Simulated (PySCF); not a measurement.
## Peak assignment

Numbering as in the mapped SMILES `[SiH3:1][CH2:2]/[CH:3]=[CH:4]/[CH2:5][CH2:6][Cl:7]`. Each H is labelled by its parent atom.

All values are calculated (PySCF 2.14): GIAO PBE0/pcSseg-1 shieldings, geometry from GFN2-xTB. A single conformation, non-relativistic Hamiltonian, no solvent, averaged over atoms made equivalent by symmetry, fast rotation or ring inversion.

Referencing at the same level of theory: TMS for $^{13}$C and $^{1}$H.

Question: Assign these signals to the numbered atoms. $^{13}$C{$^{1}$H} NMR (computed): δ 138.8 (CH), 132.3 (CH), 49.7 (CH2), 43.6 (CH2), 18.9 (CH2).

Answer: 
| δ (ppm) | atoms | environment | reason |
| --- | --- | --- | --- |
| 138.8 | C3 | alkene CH | the olefinic region |
| 132.3 | C4 | alkene CH | – |
| 49.7 | C6 | sp3 CH2 bonded to Cl | the inductive effect lowers its shielding |
| 43.6 | C5 | allylic sp3 CH2 | a saturated carbon with 2 carbon neighbours and no heteroatom attached |
| 18.9 | C2 | allylic sp3 CH2 bonded to Si | – |

Question: Assign these signals to the numbered atoms. $^{1}$H NMR (300 MHz, computed): δ 5.94 (m, 1H), 5.47 (m, 1H), 3.81 (t, 3H), 3.37 (t, 2H), 2.45 (m, 2H), 1.73 (m, 2H).

Answer: 
5.94 → H(C3), hydrogen on an alkene CH: a vinylic proton, deshielded by the sp2 carbon and the C=C anisotropy
5.47 → H(C4), hydrogen on an alkene CH
3.81 → H(Si1), hydrogen on a silicon bonded to C
3.37 → H(C6), hydrogen on an sp3 CH2 bonded to Cl: its carbon carries Cl, which withdraws density
2.45 → H(C5), hydrogen on an allylic sp3 CH2: allylic position
1.73 → H(C2), hydrogen on an allylic sp3 CH2 bonded to Si: allylic position

Carbons that carry Cl, above all several Cl atoms, come out too deshielded, partly because spin–orbit coupling is missing. Shifts are as computed. Against solution values, carbons near 30 ppm lie about +3 ppm off and those near 130 ppm about +5 ppm; carbons on Cl a further +6 ppm. Of 1309 compounds with measured shifts, 239 miss one by over three times the rms of a fit or turn the order of signals round; such compounds aren't used in these exercises. Multiplicities follow the n + 1 count of equivalent neighbours, as no J values were calculated; m marks all less simple cases, F and P coupling included.

The PBE0/pcSseg-1 NMR shielding run behind this (18 atoms in its input) took 57 s of wall time on one thread of Arm Neoverse N1, with a peak memory of 0.84 GiB. The host was shared with other jobs, which can slow a run.
